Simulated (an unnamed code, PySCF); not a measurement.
B(Cl)(Me)(NMe2) (C3H9BClN), SMILES CB(Cl)N(C)C. Atoms are numbered in the order given.

```xyz
15

B      0.3270    -0.3333     0.3102
Cl     1.5209    -0.6111    -1.0139
C      0.5935    -1.0416     1.6978
H     -0.2376    -1.7150     1.9711
H      0.6840    -0.3046     2.5147
H      1.5156    -1.6384     1.6824
N     -0.7788     0.4918     0.0563
C     -1.0600     1.1607    -1.2030
C     -1.7856     0.7652     1.0681
H     -2.0373     0.8386    -1.6061
H     -1.1044     2.2559    -1.0618
H     -0.2836     0.9330    -1.9409
H     -1.8530     1.8493     1.2744
H     -2.7844     0.4328     0.7302
H     -1.5547     0.2522     2.0082
```
Charge 0, spin multiplicity 1.

Geometry: B3LYP-D3(BJ)/def2-SVP. The values are those of a single conformer.

Two levels are set side by side: PBE-D3(BJ)/def2-SVP (unnamed code) and B3LYP-D3(BJ)/def2-SVP (unnamed code). Each level has its own optimised geometry; the coordinates shown are those of the second. Frequencies come from the Hessian of PySCF at each geometry. Differences are taken from unrounded values.

| quantity | B3LYP-D3(BJ) |
|---|---|
| mean bond length (Å) | 1.258 |
| bond B1–Cl2 (Å) | 1.804 |
| bond B1–C3 (Å) | 1.581 |
| bond B1–N7 (Å) | 1.403 |
| bond N7–C8 (Å) | 1.453 |
| bond N7–C9 (Å) | 1.453 |
| bond C3–H4 (Å) | 1.104 |
| bond C3–H5 (Å) | 1.104 |
| bond C3–H6 (Å) | 1.099 |
| bond C8–H10 (Å) | 1.105 |
| bond C8–H11 (Å) | 1.105 |
| bond C8–H12 (Å) | 1.095 |
| bond C9–H13 (Å) | 1.106 |
| bond C9–H14 (Å) | 1.106 |
| bond C9–H15 (Å) | 1.096 |
| highest harmonic wavenumber (cm⁻¹) | 3174 |
| mean harmonic wavenumber (cm⁻¹) | 1409 |
| zero-point energy (kcal/mol) | 78.53 |

**Question.** What does PBE-D3(BJ) give, and how far is it from B3LYP-D3(BJ)? (An estimate is asked for; the answer gives what the named calculation found.)

**Answer.** 
```
quantity                            PBE-D3(BJ)  PBE-D3(BJ) minus B3LYP-D3(BJ)
----------------------------------  ----------  -----------------------------
mean bond length (Å)                     1.264                          0.006
bond B1–Cl2 (Å)                          1.804                         -0.001
bond B1–C3 (Å)                           1.584                          0.003
bond B1–N7 (Å)                           1.412                          0.010
bond N7–C8 (Å)                           1.454                          0.001
bond N7–C9 (Å)                           1.454                          0.001
bond C3–H4 (Å)                           1.111                          0.007
bond C3–H5 (Å)                           1.111                          0.007
bond C3–H6 (Å)                           1.106                          0.007
bond C8–H10 (Å)                          1.113                          0.008
bond C8–H11 (Å)                          1.113                          0.008
bond C8–H12 (Å)                          1.104                          0.009
bond C9–H13 (Å)                          1.114                          0.008
bond C9–H14 (Å)                          1.114                          0.008
bond C9–H15 (Å)                          1.104                          0.008
highest harmonic wavenumber (cm⁻¹)        3104                            -70
mean harmonic wavenumber (cm⁻¹)           1372                            -37
zero-point energy (kcal/mol)             76.47                          -2.06
```

GGA bonds tend to be longer and softer than those of functionals with exact exchange. Differences between two approximate levels are no errors against the true value.
